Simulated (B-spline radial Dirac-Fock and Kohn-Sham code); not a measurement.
## How the binding energies of Db⁹¹⁺ add up

System: Db⁹¹⁺, configuration 1s2 2s2 2p6 3s2 3p2 (predicted ground configuration); nuclear rms radius 5.9599 fm (A = 268).

Input of the calculation (task.json; shells as n, l, electrons):

```json
{"items": [{
  "Z": 105,
  "q": 91,
  "cfg": [[1, 0, 2], [2, 0, 2], [2, 1, 6], [3, 0, 2], [3, 1, 2]],
  "A": 268,
  "rrms": 5.9599,
  "do": ["binding"]
}]}
```

Run with: `python xray_run.py task.json out`

Model: relaxed Dirac-Fock hole states (ΔSCF) with Breit and QED corrections and a finite nucleus. Program: an atomic code on a B-spline grid. Correlation and solid-state effects are left out. Energies are counted from the vacuum level.

All terms are in eV, carry their sign (relaxation lowers the binding energy) and add up to the binding energy; ⟨r⟩ is the mean radius of the orbital in the initial state.

```tsv
subshell	−ε (Koopmans)	relaxation	Breit	self-energy	vacuum polarisation	binding energy	⟨r⟩ (bohr)
K (1s)	171786.9	-40.71	-751.55	-602.54	186.55	170578.7	0.011
L1 (2s)	41419.3	-6.97	-97.56	-111.81	34.23	41237.2	0.045
L2 (2p1/2)	40520.2	-11.20	-163.98	-19.89	6.82	40331.9	0.036
L3 (2p3/2)	32771.2	-6.22	-71.34	-11.56	-0.74	32681.3	0.047
M1 (3s)	16536.9	-0.68	-25.00	-29.80	9.28	16490.7	0.113
M2,3 (3p)	14820.1	-0.65	-24.94	-5.04	0.59	14790.1	0.122
```

For the deepest level, K (1s), the Breit terms make up -0.441 % of the binding energy, QED -0.244 % and orbital relaxation -0.024 %.

Going to the tabulated ground configuration of the next ion removes an electron from M2,3 (3p), computed at 14790.1 eV. NIST lists 16200 ± 300 eV as the ionisation energy of this species (theoretical), +1409.92 eV from the computed value. Where a p, d or f shell is open in either ion the computed value averages over both j values and all terms, while the table refers to the lowest levels; that difference holds spin-orbit splitting (largest in heavy or highly charged ions), term energies where several electrons share open shells, and correlation, and it can reach 10 % or more.
